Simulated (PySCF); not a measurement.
Isomers of C4H10SSi. Computed with PBE0-D3(BJ)/def2-SVP geometry optimisation, gas phase in PySCF 2.14.0. Energies are electronic, without zero-point or thermal terms, for one conformer each. No frequencies were run at this level. Point groups hold within 0.08 Å.

Task: Rank from lowest to highest electronic energy at this level (kcal/mol).
A. `[CH3:1][S:2][CH:3]1[CH2:4][SiH2:5][CH2:6]1` with C1–S2–C3–C4 179°, S2–C3–C4–Si5 149°, C3–C4–Si5–C6 -19°, C4–Si5–C6–C3 19°, S2–C3–C6–Si5 -145°
B. `[CH2:1]=[CH:2][CH2:3][CH2:4][S:5][SiH3:6]` with C1–C2–C3–C4 0°, C2–C3–C4–S5 175°, C3–C4–S5–Si6 70°

Result: B (0.0), A (4.4).

As drawn, the lower has a C=C bond outside aromatic rings, which the higher lacks; the higher has a four-membered ring and an Si–C bond, which the lower lacks.

| SMILES | E (Eh) | E rel (kcal/mol) | dipole (D) | point group | A, B, C (MHz) |
| --- | --- | --- | --- | --- | --- |
| C=CCCS[SiH3] | -845.34295 | 0.0 | 1.38 | C1 | 4924, 990.1, 903.3 |
| CSC1C[SiH2]C1 | -845.33597 | 4.4 | 1.32 | C1 | 5801, 1266, 1110 |

Task: How do the relative energies change in single points at PBE0/pcSseg-1 (no added dispersion term) on the same geometries?

Result: 
```tsv
SMILES	PBE0-D3(BJ)/def2-SVP (kcal/mol)	PBE0/pcSseg-1 (kcal/mol)	shift
C=CCCS[SiH3]	0.0	0.0	0.0
CSC1C[SiH2]C1	4.4	4.8	+0.4
```

Each column counts from its own lowest isomer. The order is unchanged; the largest shift is 0.4 kcal/mol.

Task: As an exercise, what shares would exp(−E/RT) give at 1000 K from these electronic energies alone (no entropy, no degeneracies)?

Result: RT = 1.987 kcal/mol: C=CCCS[SiH3] 90.0 %, CSC1C[SiH2]C1 10.0 %.

Wall times with 16 atoms in the input: PBE0/pcSseg-1 NMR shielding (2 runs), 17 to 20 s each; PBE0-D3(BJ)/def2-SVP geometry optimisation (2 runs), 33 s to 1.8 min each. They ran on one thread of Arm Neoverse V2 (where recorded). This isn't a like-for-like benchmark. Some hosts were shared with other jobs.
